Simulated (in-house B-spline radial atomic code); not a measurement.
Ionisation energies along the 108-electron series, configuration [Rn] 5f14 6d6 7s2, as differences of self-consistent energies. Dirac energy differences include first-order Breit, QED and recoil terms. NIST's values go from ground level to ground level; the uncertainty of those that are theory runs from under 0.1 % in few-electron ions to several per cent in heavy many-electron ones. Computed with a B-spline radial code for spherical atoms: Dirac-Hartree-Fock, average of the configuration, finite nuclei.

For ions that NIST doesn't list, the configuration is carried over from the isoelectronic series.

```csv
ion,configuration after,ionisation energy (eV),IE/(q+1)² (eV),Breit and QED recoil part (eV),tabulated value (eV),tabulated kind,computed minus tabulated (eV)
Hs,[Rn] 5f14 6d5 7s2,8.05,8.0498,0.034182,7.6,semi-empirical,0.45
Mt+,[Rn] 5f14 6d5 7s2,19.05,4.7636,0.03553,-,-,-
Ds2+,[Rn] 5f14 6d5 7s2,?,?,?,-,-,-
Rg3+,[Rn] 5f14 6d5 7s2,?,?,?,-,-,-
Cn4+,[Rn] 5f14 6d5 7s2,61.15,2.4461,0.027056,-,-,-
Fl6+,[Rn] 5f14 6d5 7s2,95.30,1.9449,0.014336,-,-,-
```

Task: Fill in the row of Ds2+.

Result: ionisation energy (eV): 31.72; IE/(q+1)² (eV): 3.5247; Breit and QED recoil part (eV): 0.034388.

Task: Fill in the row of Rg3+.

Result: ionisation energy (eV): 45.80; IE/(q+1)² (eV): 2.8627; Breit and QED recoil part (eV): 0.031467.

Where a p, d or f electron is removed, the computed value is a mean over both j, so it misses the tabulated one by a part of the spin-orbit splitting; averaging over terms and missing correlation add to the gap, relatively most at low charge.

Run times: 12 timed runs behind this took 1.8 to 2.5 s of wall time each (median 2 s), on one thread (processor not recorded).
